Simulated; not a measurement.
Ce3+, 55 electrons, occupied as [Kr] 4d10 4f1 5s1 5p6 5f1 (not the ground configuration).

Calculated with a radial shooting solver on a logarithmic mesh with Libxc functionals: Dirac Kohn-Sham, PBEsol, spin-unpolarised, spherical densities, finite nucleus; open shells fill j = l - 1/2 first; Fermi nuclear charge, rms radius 4.8771 fm.

Energy parts (hartree):
part                       energy
total                  -8857.9991
kinetic                 9501.7597
electron-nucleus      -21515.3600
Hartree                 3361.1991
exchange-correlation    -205.5979

Orbitals (lengths in bohr, moments of r in powers of bohr; <r^-3> diverges for s and p1/2; r(max) is where P^2 peaks):
| orbital | occ. | eigenvalue (hartree) | <r^-3> | r(max) | <r^4> |
|---|---|---|---|---|---|
| 1s1/2 | 2 | -1479.008 | - | 0.01574 | 1.778e-06 |
| 2s1/2 | 2 | -237.7349 | - | 0.08925 | 0.0002926 |
| 2p1/2 | 2 | -224.5637 | - | 0.06799 | 0.0001840 |
| 2p3/2 | 4 | -208.1627 | 7083 | 0.07325 | 0.0002294 |
| 3s1/2 | 2 | -52.11365 | - | 0.2550 | 0.01193 |
| 3p1/2 | 2 | -46.53112 | - | 0.2416 | 0.01110 |
| 3p3/2 | 4 | -43.30820 | 1429 | 0.2530 | 0.01312 |
| 3d3/2 | 4 | -33.53475 | 234.4 | 0.2033 | 0.01004 |
| 3d5/2 | 6 | -32.84228 | 213.2 | 0.2065 | 0.01058 |
| 4s1/2 | 2 | -11.47505 | - | 0.5934 | 0.3056 |
| 4p1/2 | 2 | -9.40095 | - | 0.6026 | 0.3580 |
| 4p3/2 | 4 | -8.70642 | 309.0 | 0.6271 | 0.4207 |
| 4d3/2 | 4 | -5.29756 | 42.12 | 0.6478 | 0.6443 |
| 4d5/2 | 6 | -5.17564 | 37.95 | 0.6558 | 0.6781 |
| 4f5/2 | 1 | -1.34883 | 4.649 | 0.7004 | 3.781 |
| 4f7/2 | 0 | -1.33558 | 4.534 | 0.7048 | 3.896 |
| 5s1/2 | 1 | -2.58816 | - | 1.357 | 8.567 |
| 5p1/2 | 2 | -1.99378 | - | 1.470 | 12.88 |
| 5p3/2 | 4 | -1.87924 | 50.97 | 1.531 | 15.06 |
| 5f5/2 | 1 | -0.42886 | 0.2983 | 3.885 | 643.8 |
| 5f7/2 | 0 | -0.42801 | 0.2948 | 3.899 | 650.2 |

The highest occupied level is 5f5/2 at -11.670 eV. The configuration is held as typed, so some empty levels lie below it. The density falls to 0.001 e/bohr^3 at r = 4.53 bohr. The electron density at the nucleus is 3.822e+05 e/bohr^3. Summed over all electrons, <r^2> = 55.13 bohr^2, which gives a Langevin (diamagnetic) susceptibility term of -43.7 x 10^-6 cm^3/mol.

Cost: the run behind this took 0.18 s of wall time on one thread of Intel Xeon Platinum 8488C. The host was shared with other jobs.
